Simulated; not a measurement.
Values are calculated unless marked as measured or tabulated.
All-electron atom: the nobelium ion No79+ in [Ar] 3d5. Level of theory: scalar-relativistic Kohn-Sham, BLYP, spin-polarised, spherical densities, finite nucleus; open shells are filled with parallel spins first (spin-orbit coupling, left out, can overturn this in heavy ions); Fermi nuclear charge, rms radius 5.9 fm (estimated from 0.836 A^(1/3) + 0.57 fm) (a radial shooting solver on a logarithmic mesh with Libxc functionals).

Unscreened Slater integrals over Kohn-Sham orbitals (cm^-1). They are taken over the spin-up orbitals. Empty in this configuration: 4s.

\begin{tabular}{lr}
integral & value \\ \hline
F0(3d,3d) & 1736400 \\
F2(3d,3d) & 897290 \\
F4(3d,3d) & 580440 \\
F0(3d,3p) & 1623400 \\
F2(3d,3p) & 778610 \\
G1(3d,3p) & 834420 \\
G3(3d,3p) & 558350 \\
F0(3d,3s) & 1659900 \\
G2(3d,3s) & 706430 \\
F0(3d,2p) & 2198500 \\
F2(3d,2p) & 660780 \\
G1(3d,2p) & 623800 \\
G3(3d,2p) & 358510 \\
F0(3d,4s) & 1034900 \\
G2(3d,4s) & 106720 \\
F0(3p,3p) & 1561200 \\
F2(3p,3p) & 774030 \\
F0(3p,3s) & 1587800 \\
G1(3p,3s) & 1032400 \\
F0(3p,2p) & 2076400 \\
F2(3p,2p) & 531200 \\
G0(3p,2p) & 217780 \\
G2(3p,2p) & 239640 \\
F0(3p,4s) & 1016000 \\
G1(3p,4s) & 110350 \\
F0(3s,3s) & 1619800 \\
F0(3s,2p) & 2109900 \\
G1(3s,2p) & 227060 \\
F0(3s,4s) & 1023900 \\
G0(3s,4s) & 84387 \\
F0(2p,2p) & 4294300 \\
F2(2p,2p) & 2006200 \\
F0(2p,4s) & 1178600 \\
G1(2p,4s) & 67537 \\
F0(4s,4s) & 834270 \\
\end{tabular}

Derived for the open shells (J is the average intra-shell exchange parameter used in DFT+U). 3d: Racah B = F2/49 - 5 F4/441 = 11730 cm^-1, C = 35 F4/441 = 46070 cm^-1, C/B = 3.93, F4/F2 = 0.647, J = (F2 + F4)/14 = 105600 cm^-1.

Run time: the run behind this took 0.18 s of wall time on one thread (processor not recorded).
